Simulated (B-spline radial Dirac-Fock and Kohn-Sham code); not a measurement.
**Magnetic form factor of the 5f shell of Lr²³⁺**

System: the Lr²³⁺ ion, configuration 1s2 2s2 2p6 3s2 3p6 3d10 4s2 4p6 4d10 4f14 5s2 5p6 5d10 5f1 6s1.

Input file task.json (cfg lists n, l and occupation; rrms is the nuclear radius in fm):

```json
{"items": [{
  "Z": 103,
  "q": 23,
  "cfg": [[1, 0, 2], [2, 0, 2], [2, 1, 6], [3, 0, 2], [3, 1, 6], [3, 2, 10], [4, 0, 2], [4, 1, 6], [4, 2, 10], [4, 3, 14], [5, 0, 2], [5, 1, 6], [5, 2, 10], [5, 3, 1], [6, 0, 1]],
  "A": 266,
  "rrms": 5.9465,
  "do": ["scatter"],
  "s": [0.0, 0.05, 0.1, 0.15, 0.2, 0.25, 0.3, 0.35, 0.4, 0.45, 0.5, 0.6, 0.7, 0.8, 0.9, 1.0, 1.1, 1.2, 1.4, 1.6, 1.8, 2.0, 2.5, 3.0, 3.5, 4.0, 5.0, 6.0],
  "pz": [0, 0.1, 0.15, 0.21, 0.31, 0.46, 0.67, 0.98, 1.4, 2.1, 3.1, 4.5, 6.5, 9.6, 14.0, 20.0, 30.0, 44.0, 64.0, 93.0, 140.0],
  "hv_scatter": [5000, 8047.8, 10000, 17479.3, 20000, 50000, 200000, 1000000]
}]}
```

Launch: `python xray_run.py task.json out`

Level of theory: Dirac-Fock orbitals of the configuration average with a finite nucleus; a B-spline atomic structure program. ⟨j_K⟩ is the integral of the 5f radial density with the spherical Bessel function j_K(4πsr), s = sin θ/λ.

```tsv
s (Å⁻¹)	⟨j0⟩	⟨j2⟩	⟨j4⟩	⟨j6⟩
0	1.0000	0.0000	0.0000	0.0000
0.05	0.9891	0.0043	0.0000	0.0000
0.1	0.9571	0.0170	0.0001	0.0000
0.15	0.9058	0.0370	0.0005	0.0000
0.2	0.8379	0.0627	0.0016	0.0000
0.25	0.7571	0.0922	0.0036	0.0001
0.3	0.6675	0.1232	0.0070	0.0002
0.35	0.5733	0.1535	0.0120	0.0005
0.4	0.4786	0.1812	0.0189	0.0011
0.45	0.3870	0.2045	0.0275	0.0020
0.5	0.3017	0.2223	0.0377	0.0035
0.6	0.1584	0.2385	0.0616	0.0083
0.7	0.0583	0.2294	0.0865	0.0161
0.8	0.0004	0.2006	0.1081	0.0268
0.9	-0.0233	0.1602	0.1229	0.0395
1	-0.0235	0.1165	0.1290	0.0528
1.1	-0.0106	0.0762	0.1265	0.0650
1.2	0.0070	0.0431	0.1167	0.0747
1.4	0.0370	0.0034	0.0843	0.0833
1.6	0.0489	-0.0070	0.0492	0.0778
```

Radial moments of the shell: ⟨r²⟩ = 0.5933, ⟨r⁴⟩ = 0.5144, ⟨r⁶⟩ = 0.5976 in powers of bohr.

Values without a named source are computed, but for edge energies of neutral atoms, which are taken from tables.
